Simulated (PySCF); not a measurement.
A GIAO shielding run with PySCF 2.14 (density fitting, scalar relativity only through the core potential, gas phase) on (H2In-mu-F)2:

```
$ OMP_NUM_THREADS=1 python probes_run.py task.json out

{"job": {"kind": "nmr", "xc": "PBE0", "basis": {"default": "pcSseg-1", "In": "def2-TZVP"}}, "charge": 0, "multiplicity": 1}
In     0.097099    -1.057055    -1.338920
H      1.000044    -0.330209    -2.594065
H     -0.750977    -2.491636    -0.962167
F     -1.075762     0.535427    -0.506462
In    -0.064612     1.034769     1.316970
H     -0.970976     0.283180     2.555541
H      0.780641     2.479178     0.972543
F      1.122754    -0.539304     0.472851
```

Hardware: 1 thread of an AMD EPYC, shared host. The job also computes population analyses, field gradients.

(1) How large is the calculation?

(2) How long does it take, and how much memory does it need?

(3) And these other runs on the same molecule and hardware: GIAO shielding at wB97X-D/pcSseg-1 (def2-TZVP on In)?

## Answers

(1) 64 electrons, 154 basis functions and 756 auxiliary functions.

(2) 44 s of wall time, with 12 SCF cycles and 4 response iterations; peak memory 0.81 GiB. Times on a shared host scatter by some tens of per cent.

(3) wB97X-D/pcSseg-1 (def2-TZVP on In): 154 functions, 40 s.
